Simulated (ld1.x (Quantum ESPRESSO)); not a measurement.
# PBEsol TM dataset for B (Z = 5), scalar-relativistic all-electron reference.

Input for ld1.x (Quantum ESPRESSO) 7.5:

```
&input
   title='B', zed=5., rel=1, dft='PBESOL', iswitch=3,
   config='[He] 2s2 2p0 3d-2',
   nld=3, rlderiv=2.30, eminld=-16.0, emaxld=5.0, deld=0.04
 /
 &inputp
   pseudotype=2, tm=.true., lloc=2,
   nlcc=.false.,
   file_pseudopw='B.UPF', file_wfcaegen='ae.wfc', file_wfcncgen='nc.wfc', file_beta='beta', file_chi='chi'
 /
3
1S  1  0   2.00   0.00  0.30  0.30  0.0
2P  2  1   0.00   0.00  2.10  2.10  0.0
3D  3  2  -2.00   0.10  1.80  1.80  0.0
 &test
   configts(1)='1s2 2s2 2p0'
 /
```

Command:

```bash
ld1.x < B.in > B.out
```

Resulting log (shortened: banner, matrices, multipoles, cross overlaps and the repeated all-electron block are left out):

```
Program LD1 v.7.5
     --------------------------- All-electron run ----------------------------

     B
     scalar relativistic calculation

     atomic number is  5.00
     dft =PBESOL   lsd =0 sic =0 latt =0  beta=0.20 tr2=1.0E-14
     Exchange-correlation= PBESOL
                           (   1   4  10   8   0   0   0)
     mesh =1059 r(mesh) = 101.04461 a.u. xmin = -7.00 dx = 0.01250
     1 Ry =  13.60569312 eV, c = 137.03599908

     n l     nl                  e(Ry)          e(Ha)          e(eV)
     1 0     1S 1( 2.00)       -14.1508        -7.0754      -192.5319
     2 0     2S 1( 2.00)        -1.4243        -0.7121       -19.3780
     2 1     2P 1( 0.00)        -0.9736        -0.4868       -13.2468

     final scf error:  9.3E-15 reached in  18 iterations

     Etot =     -48.341382 Ry,     -24.170691 Ha,    -657.718009 eV

     Ekin =      48.178731 Ry,      24.089366 Ha,     655.505033 eV
     Encl =    -108.895528 Ry,     -54.447764 Ha,   -1481.599134 eV
     Eh   =      19.182206 Ry,       9.591103 Ha,     260.987211 eV
     Exc  =      -6.806792 Ry,      -3.403396 Ha,     -92.611119 eV

     normalization and overlap integrals

     s(1S/1S) =  1.000000  <r> =   0.3300  <r2> =    0.1478  r(max) =   0.2103
     s(2S/2S) =  1.000000  <r> =   1.7845  <r2> =    3.7704  r(max) =   1.4595
     s(2P/2P) =  1.000000  <r> =   1.8457  <r2> =    4.2151  r(max) =   1.4057

     ------------------------ End of All-electron run ------------------------

     --------------------- Generating NC pseudopotential ---------------------

      Generating local pot.: lloc=2, matching radius rcloc =   1.8000

      Wfc   1S  rcut= 0.298  Using Troullier-Martins method

      Wfc   2P  rcut= 2.097  Using Troullier-Martins method

       Warning: n=1, l=0 expected 0 nodes, found 1
       Setting wfc to zero for this iteration
       (This warning will only be printed once per wavefunction)

     ------------------- End of pseudopotential generation -------------------

     Computing logarithmic derivative in   2.30327
     Computing logarithmic derivative in   2.30327
     Computing the partial wave expansion
     R is outside the sphere for l=    0 j= 0.00
     R is outside the sphere for l=    1 j= 0.00
       no projector for channel:   2

     ---------------------- Testing the pseudopotential ----------------------

     B
     scalar relativistic calculation

     atomic number is  5.00   valence charge is  5.00
     dft =PBESOL   lsd =0 sic =0 latt =0  beta=0.20 tr2=1.0E-14
     mesh =1059 r(mesh) = 101.04461 xmin = -7.00 dx = 0.01250

     n l     nl             e AE (Ry)        e PS (Ry)    De AE-PS (Ry)
     1 0     1S   1( 2.00)      -14.15084      -14.15201        0.00118
     2 0     2S   1( 2.00)       -1.42426       -1.37254       -0.05172  !
     2 1     2P   1( 0.00)       -0.97362       -0.97363        0.00000

     eps = 7.7E-15  iter = 15

     Etot =     -48.341382 Ry,     -24.170691 Ha,    -657.718009 eV
     Etotps =   -47.831327 Ry,     -23.915664 Ha,    -650.778360 eV

     Ekin =      45.098344 Ry,      22.549172 Ha,     613.594230 eV
     Encl =     -47.391205 Ry,     -23.695602 Ha,    -644.790191 eV
     Ehrt =      18.737224 Ry,       9.368612 Ha,     254.932920 eV
     Ecxc =      -6.678364 Ry,      -3.339182 Ha,     -90.863769 eV
     Epseu=     -57.597327 Ry,     -28.798663 Ha,    -783.651550 eV

     ---------------------- End of pseudopotential test ----------------------
```

Generation and configuration tests took about 0.88 s on one core of a shared server CPU.
